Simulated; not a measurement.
Consider the cleavage of the Al–B bond: `CO[B](C)[AlH2]` + `N=CO` → `N=C[O][AlH2]` + `CBOC`.

Computed with an electronic-structure code on PBE0-D4/def2-TZVP structures; ΔE is electronic, products minus reactants. CCSD(T)/CBS is the MP2 limit (def2-TZVPP, def2-QZVPP) plus CCSD(T) − MP2 in def2-TZVPP, frozen cores. This one scheme is used for every species. Functionals use def2-TZVPP. B3LYP here is the variant with VWN-RPA as its local correlation; programs differ in this. One conformer a species, not always the lowest.

```csv
level,ΔE (kcal/mol),difference from CCSD(T)/CBS
PBE-D4,-34.8,5.7
r2SCAN-D4,-39.5,1.0
PBE0-D4,-36.3,4.2
B3LYP-D4,-40.6,-0.1
ωB97X-V,-39.6,0.9
ωB97M-V,-40.4,0.1
B2PLYP,-42.1,-1.6
PBE,-35.2,5.3
r2SCAN,-39.6,0.9
PBE0,-36.7,3.8
B3LYP,-41.2,-0.7
HF/def2-TZVPP,-45.1,-4.6
MP2/def2-TZVPP,-42.5,-2.0
SCS-MP2/def2-TZVPP,-43.0,-2.5
CCSD/def2-TZVPP,-41.2,-0.7
CCSD(T)/def2-TZVPP,-40.5,0.0
HF/def2-QZVPP,-45.5,-5.0
MP2/def2-QZVPP,-42.7,-2.2
SCS-MP2/def2-QZVPP,-43.1,-2.6
HF/CBS(def2),-45.6,-5.1
MP2/CBS(def2),-42.5,-2.0
CCSD/CBS(def2),-41.2,-0.7
CCSD(T)/CBS,-40.5,0
```

Largest T1 diagnostic among the species: 0.015.

In def2-TZVPP, CCSD(T) changes the Hartree–Fock value by +4.6 kcal/mol (the triples alone add +0.7 kcal/mol) and MP2 changes it by +2.6 kcal/mol. From PBE to PBE0 (25 % exact exchange), in def2-TZVPP and without D4, ΔE moves by −1.5 kcal/mol.

CCSD(T)/CBS has its own doubt, a few kJ/mol and more with outer-core shells, so smaller differences from it don't rank the levels.

Wall times of runs on species here (6 to 13 atoms): PBE-D4/def2-TZVPP single point (4 runs), 0.9 to 3.6 s each on 2 to 4 threads; wB97X-V/def2-TZVPP single point (4 runs), 2.7 to 10 s each on 2 to 4 threads; PBE0-D4/def2-TZVP relaxation (4 runs), 8 s to 1.9 min each on 2 to 4 threads; CCSD(T)/def2-QZVPP single point, 9.2 min on 2 threads. They ran on Arm Neoverse V1 or Arm Neoverse V2 (where recorded). Some hosts were shared with other jobs. The program was a development build.
